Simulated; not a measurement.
Problem. Species: Ra80+. Configuration: [He] 2s2 2p4. Calculated with a radial shooting solver on a logarithmic mesh with Libxc functionals: Dirac Kohn-Sham, PBE, spin-unpolarised, spherical densities, point nucleus; open shells fill j = l - 1/2 first. Some entries of the table are withheld. Estimate them.

| orbital | occ. | eigenvalue (eV) | r(max) (bohr) | <r> (bohr) |
|---|---|---|---|---|
| 1s1/2 | 2 | -113067.2 | (1) | 0.01453 |
| 2s1/2 | 2 | -27322.03 | 0.05120 | 0.05909 |
| 2p1/2 | 2 | (2) | 0.03680 | 0.04795 |
| 2p3/2 | 2 | (3) | 0.04495 | 0.05712 |
| 3s1/2 | 0 | -11427.99 | (4) | 0.1419 |
| 3p1/2 | 0 | -11261.86 | 0.1252 | 0.1316 |
| 3p3/2 | 0 | -10334.35 | 0.1390 | 0.1450 |
| 3d3/2 | 0 | -10169.30 | (5) | 0.1223 |
| 3d5/2 | 0 | -9949.853 | (6) | 0.1265 |

Solution. 
(1) 1s1/2 r(max) (bohr): 0.008762
(2) 2p1/2 eigenvalue (eV): -26819.10
(3) 2p3/2 eigenvalue (eV): -23567.67
(4) 3s1/2 r(max) (bohr): 0.1363
(5) 3d3/2 r(max) (bohr): 0.1042
(6) 3d5/2 r(max) (bohr): 0.1080

Timing: the calculation behind this needed 0.04 s on one thread (processor not recorded).
